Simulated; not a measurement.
Program: an electronic-structure code. Geometries: PBE0-D4/def2-TZVP. ΔE: electronic, gas phase. CCSD(T)/CBS adds triple-zeta CCSD(T) − MP2 to the extrapolated MP2 energy (def2 sets, frozen cores). This one scheme is used for every species. DFT in def2-TZVPP. def2 core potentials past Kr. For Br, In outer-core shells are correlated without core-valence functions, which leaves a few kJ/mol of doubt a bond. Scalar relativity is left out up to krypton. Each species was taken in one conformer, which may not be the lowest.

`[CH3][In]([Cl])[Br]` + NH₃ → `[CH3][In]([NH2])[Cl]` + HBr  (ligand exchange at the In–Br bond)

```tsv
species	ωB97X-V energy (Eh)
`[CH3][In]([Cl])[Br]`	-3264.21070
NH₃	-56.56247
`[CH3][In]([NH2])[Cl]`	-746.20390
HBr	-2574.52140
```

(1) Work out ΔE.

Largest T1 diagnostic among the species: 0.013.

## Answers

(1) ΔE = (-746.20390) + (-2574.52140) − (-3264.21070) − (-56.56247) = 0.04787 Eh = +30.0 kcal/mol. CCSD(T)/CBS gives +29.9 kcal/mol.

From BLYP to BHLYP (50 % exact exchange), in def2-TZVPP and without D4, ΔE moves by +2.8 kcal/mol. Leaving LDA and LC-ωPBE aside and taking each functional with its dispersion term where it has one, the values, not all of them listed here, spread over 3.5 kcal/mol, from BLYP-D4 to BHLYP-D4. LDA lies −2.2 kcal/mol from PBE without D4.

Wall-clock times of runs on species here (2 to 9 atoms): BLYP-D4/def2-TZVPP single point (4 runs), 0.44 to 8.1 s each; PBE0-D4/def2-TZVP vibrational analysis (4 runs), 3.5 s to 3.6 min each. They ran on 2 to 4 threads of AMD EPYC 7R13 (where recorded). Some hosts were shared, so the times are rough. The program was a development build.
